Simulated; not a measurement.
All-electron atom: Es2.5+ in [Rn] 5f8.5 6d2 (fractional occupations, a model configuration).

Calculated with a radial shooting solver on a logarithmic mesh with Libxc functionals: scalar-relativistic Kohn-Sham, r2SCAN, spin-unpolarised, spherical densities, finite nucleus; meta-GGA in the generalised Kohn-Sham scheme; Fermi nuclear charge, rms radius 5.85 fm (estimated from 0.836 A^(1/3) + 0.57 fm).

Energy parts (eV):
total: -919651.97
kinetic: 1117690.09
electron-nucleus: -2358244.09
Hartree: 335563.93
exchange-correlation: -14661.90

Orbitals (lengths in bohr, moments of r in powers of bohr; <r^-3> diverges for s and p1/2; r(max) is where P^2 peaks):
| orbital | occ. | eigenvalue (eV) | r(max) | <r^4> | <r^-3> | <r^2> |
|---|---|---|---|---|---|---|
| 1s | 2 | -139170.0 | 0.007063 | 1.313e-07 | - | 0.0002114 |
| 2s | 2 | -26849.23 | 0.04295 | 0.00001729 | - | 0.003124 |
| 2p | 6 | -21686.16 | 0.03756 | 0.00001709 | 65360 | 0.002917 |
| 3s | 2 | -6977.190 | 0.1222 | 0.0006069 | - | 0.02003 |
| 3p | 6 | -5563.862 | 0.1268 | 0.0007704 | 16360 | 0.02218 |
| 3d | 10 | -4470.073 | 0.1042 | 0.0006030 | 1684 | 0.01862 |
| 4s | 2 | -1885.390 | 0.2712 | 0.01179 | - | 0.09096 |
| 4p | 6 | -1423.826 | 0.2933 | 0.01702 | 4474 | 0.1083 |
| 4d | 10 | -1004.994 | 0.2959 | 0.02100 | 426.6 | 0.1173 |
| 4f | 14 | -579.4799 | 0.2540 | 0.02166 | 97.91 | 0.1117 |
| 5s | 2 | -458.4538 | 0.5543 | 0.1957 | - | 0.3747 |
| 5p | 6 | -311.4258 | 0.6187 | 0.3270 | 1135 | 0.4801 |
| 5d | 10 | -167.8188 | 0.6887 | 0.6198 | 92.04 | 0.6436 |
| 5f | 8.5 | -35.5275 | 0.8296 | 3.336 | 12.01 | 1.315 |
| 6s | 2 | -88.6280 | 1.153 | 4.358 | - | 1.748 |
| 6p | 6 | -52.2720 | 1.381 | 10.39 | 191.8 | 2.660 |
| 6d | 2 | -20.8982 | 1.884 | 55.37 | 8.543 | 5.863 |

The highest occupied level is 6d at -20.898 eV. Summed over all electrons, <r^2> = 56.38 bohr^2, which gives a Langevin (diamagnetic) susceptibility term of -44.7 x 10^-6 cm^3/mol. The electron density at the nucleus is 1.255e+07 e/bohr^3 (large components only). The density falls to 0.001 e/bohr^3 at r = 3.82 bohr.

Time and hardware: the calculation behind this needed 0.16 s of wall time on one thread (processor not recorded).
